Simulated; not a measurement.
Ga2H6 (SMILES [GaH3].[GaH3]) at its CCSD(T)/cc-pVTZ minimum, average atomic masses, point group D2h.
(charge 0, multiplicity 1):
```xyz
8

Ga     1.323     0.007     0.007
Ga    -1.323    -0.007    -0.007
H     -0.006     1.186    -0.010
H      1.981     0.022     1.436
H      1.997    -0.002    -1.415
H      0.006    -1.186     0.010
H     -1.997     0.002     1.415
H     -1.981    -0.022    -1.436
```

Frozen-core correlation. Filled d and f shells under p-block atoms count as core.

Run with an electronic-structure code. Each number belongs to the level named beside it.

Harmonic frequencies (cm⁻¹): 214 231 404 444 463 641 674 727 759 786 1237 1310 1364 1503 1984 1991 1993 2000.

Task: Work out the rotational constants, the zero-point energy, and the ideal-gas entropy and heat capacity at 298.15 K and 1 bar (rigid rotor, harmonic oscillator).

Result: 
Principal moments 11.030, 262.933, 268.293 u Å² give 16.8576/I = 1.528, 0.06411, 0.06283 cm⁻¹. Zero point: Σω/2 = 9362 cm⁻¹ = 26.77 kcal/mol. Translation R(1.5 ln M + 2.5 ln T − 1.1517) with M = 145.494 u: 170.97 J/(mol K). Rotation with σ = 4: q = 16846.4, S = R(ln q + 3/2) = 93.39. Vibration, summed over R(u/(eᵘ − 1) − ln(1 − e⁻ᵘ)) with u = 1.43878ω/T: 33.32, of which the lowest mode gives 8.40. S° = 297.7 J/(mol K); C_p = 4R + 51.67 = 84.93 J/(mol K).
